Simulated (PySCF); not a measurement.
## NMR problem set

[PySCF 2.14.0 with density-fitted response routines: GFN2-xTB geometry; σ from GIAO-PBE0/pcSseg-1; no relativistic terms; equivalent nuclei averaged; no solvent; a single conformation]

Referencing at the same level of theory: 1H (σ = 31.72 ppm) and 13C (σ = 186.93 ppm) vs TMS. Splittings of carbon signals by F and P are missing where no couplings were computed. Where no couplings were computed, multiplicities follow the n + 1 count of equivalent neighbours, and m marks all less simple cases (inequivalent or close neighbours, rings, F or P nearby). Shifts are as computed. Against solution values, carbons near 30 ppm lie about +3 ppm off and those near 130 ppm about +5 ppm. Of 1211 compounds with measured shifts, 218 miss one by over three times the rms of a fit or turn the order of signals round; such compounds aren't used in these exercises. OH and NH positions are gas-phase values without hydrogen bonding to other molecules.

Problem. C$_{5}$H$_{6}$F$_{3}$P. 1H NMR (300 MHz, computed): δ 2.09 (s, 6H). 13C{1H} NMR (computed): δ 270.9 (C), 140.5 (C), 132.2 (C), 24.1 (CH3). What is it?

Solution. `CC(C)=C=PC(F)(F)F`. 4 carbon signals for 5 carbons: some carbons are equivalent by symmetry or fast rotation. Carbon types of the structure: 3 × C, 2 × CH3, which accounts for all hydrogens. δC 270.9: cumulene carbon. δC 140.5: CF3 carbon; 3 electronegative neighbours deshield it. δC 132.2: fully substituted alkene carbon; the olefinic region. δH 2.09: hydrogen on an allylic methyl carbon; allylic position.

This is the structure that produced the data.

Problem. C$_{7}$H$_{8}$F$_{4}$O. 1H NMR (400 MHz, computed): δ 2.87 (m, 1H), 2.83 (m, 1H), 2.70 (m, 1H), 2.70 (m, 1H), 2.22 (m, 1H), 1.52 (d, 3H). 13C{1H} NMR (computed): δ 175.0 (C), 137.4 (C), 42.4 (CH), 40.0 (CH), 39.1 (CH), 21.2 (CH2), 18.8 (CH3). Identify the compound.

Solution. `C[C@@H]1[C@@H](C(=O)F)C[C@@H]1C(F)(F)F`. Rings plus π bonds: 2 (1 ring in the answer). 7 carbon signals for 7 carbons: no two carbons are equivalent. Carbon types of the structure: 2 × C, 3 × CH, 1 × CH2, 1 × CH3, which accounts for all hydrogens. δC 175.0: carbonyl carbon. δC 137.4: CF3 carbon; 3 electronegative neighbours deshield it. δC 40.0, 39.1: sp3 CH in a ring; a saturated carbon with 3 carbon neighbours and no heteroatom attached. δC 21.2: sp3 CH2 in a ring; a saturated carbon with 2 carbon neighbours and no heteroatom attached.

The shifts were computed for this structure.

Problem. C$_{2}$H$_{8}$O$_{2}$Si$_{3}$. 1H NMR (300 MHz, computed): δ 5.60 (m, 1H), 5.23 (s, 3H), 4.38 (m, 1H), 4.13 (m, 1H), 2.24 (br s, 1H), 1.92 (m, 1H). 13C{1H} NMR (computed): δ 106.4 (CH), 83.5 (C). What is it?

Solution. SMILES C#C[SiH2][Si@@H](O)O[SiH3]. Rings plus π bonds: 2 (no ring in the answer). 2 carbon signals for 2 carbons: no two carbons are equivalent. Carbon types of the structure: 1 × C, 1 × CH, leaving 7 H on heteroatoms. δC 106.4: terminal alkyne carbon. δC 83.5: alkyne carbon; the triple bond shields along its axis, which puts it between sp3 and sp2 carbons. δH 2.24: hydrogen on an oxygen bonded to Si; labile proton, position sensitive to the medium. δH 1.92: hydrogen on a terminal alkyne carbon; it lies on the axis of the triple bond, in its shielding cone.

This is the structure that produced the data.

Timing: 3 timed runs behind this (PBE0/pcSseg-1 NMR shielding; inputs of 15 to 20 atoms) needed 28 s to 2.3 min of wall time each, on one thread of Arm Neoverse V2 or Intel Xeon at 2.5 GHz (where recorded). Some hosts were shared, so the times are rough.
